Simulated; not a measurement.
The numbers below are computed, except where a source is named.
All-electron atom: Cl in [Ne] 3s2 3p5 (the NIST ground configuration). Code: a radial shooting solver on a logarithmic mesh with Libxc functionals. Model: non-relativistic Kohn-Sham, PBE, spin-polarised, spherical densities, point nucleus; open shells are filled with parallel spins first.

Local quantities along the radius. ELF = 1/(1 + alpha^2) is the electron localisation function; alpha = (tau - tau_W)/tau_unif compares the Pauli kinetic energy density with that of the uniform gas (summed over spins); 4 pi r^2 rho is in e/bohr; r v_xc is r times the local exchange-correlation potential of spin up (hartree bohr); -r V(r) is the screened charge that the Kohn-Sham potential of spin up presents (atomic units).

| r (bohr) | ELF | alpha | 4 pi r^2 rho | r v_xc | -r V(r) |
|---|---|---|---|---|---|
| 0.006154 | 1.000 | 0.01207 | 1.244 | -0.1180 | 16.72 |
| 0.007823 | 1.000 | 0.01303 | 1.900 | -0.1391 | 16.64 |
| 0.01002 | 1.000 | 0.01442 | 2.895 | -0.1656 | 16.53 |
| 0.01274 | 1.000 | 0.01635 | 4.266 | -0.1964 | 16.39 |
| 0.01633 | 1.000 | 0.01931 | 6.203 | -0.2341 | 16.20 |
| 0.02093 | 0.999 | 0.02392 | 8.718 | -0.2775 | 15.97 |
| 0.0266 | 0.999 | 0.03119 | 11.63 | -0.3245 | 15.69 |
| 0.03409 | 0.998 | 0.04428 | 14.85 | -0.3760 | 15.34 |
| 0.04334 | 0.995 | 0.06821 | 17.63 | -0.4255 | 14.91 |
| 0.05554 | 0.986 | 0.1198 | 19.38 | -0.4709 | 14.39 |
| 0.0706 | 0.948 | 0.2347 | 19.34 | -0.5030 | 13.79 |
| 0.09048 | 0.783 | 0.5261 | 17.45 | -0.5199 | 13.06 |
| 0.1159 | 0.425 | 1.162 | 14.78 | -0.5228 | 12.22 |
| 0.1474 | 0.238 | 1.787 | 13.30 | -0.5188 | 11.29 |
| 0.1889 | 0.327 | 1.436 | 14.38 | -0.5866 | 10.27 |
| 0.2401 | 0.615 | 0.7908 | 17.31 | -0.7231 | 9.246 |
| 0.3077 | 0.814 | 0.4784 | 19.34 | -0.8319 | 8.112 |
| 0.3911 | 0.861 | 0.4014 | 17.59 | -0.8703 | 7.001 |
| 0.5012 | 0.783 | 0.5262 | 12.14 | -0.8189 | 5.895 |
| 0.6423 | 0.337 | 1.402 | 6.453 | -0.7050 | 4.849 |
| 0.8165 | 0.093 | 3.120 | 3.834 | -0.5657 | 3.843 |
| 1.046 | 0.387 | 1.258 | 4.020 | -0.7801 | 3.141 |
| 1.33 | 0.819 | 0.4697 | 4.601 | -0.9189 | 2.428 |
| 1.705 | 0.866 | 0.3939 | 3.930 | -0.9552 | 1.752 |
| 2.167 | 0.798 | 0.5039 | 2.421 | -0.8762 | 1.226 |
| 2.777 | 0.592 | 0.8294 | 1.052 | -0.7056 | 0.8226 |
| 3.558 | 0.264 | 1.670 | 0.3266 | -0.5419 | 0.5710 |
| 4.524 | 0.059 | 3.981 | 0.07434 | -0.4392 | 0.4446 |
| 5.797 | 0.006 | 12.78 | 0.01017 | -0.2878 | 0.2884 |

On this mesh the ELF has minima near r = 0.15, 0.82 bohr, which separate the shells, and maxima near 0.39 (0.86), 1.7 (0.87).

Cost: the run behind this took 0.13 s of wall time on one thread of Intel Xeon Platinum 8375C. The host was shared, so the time is rough.
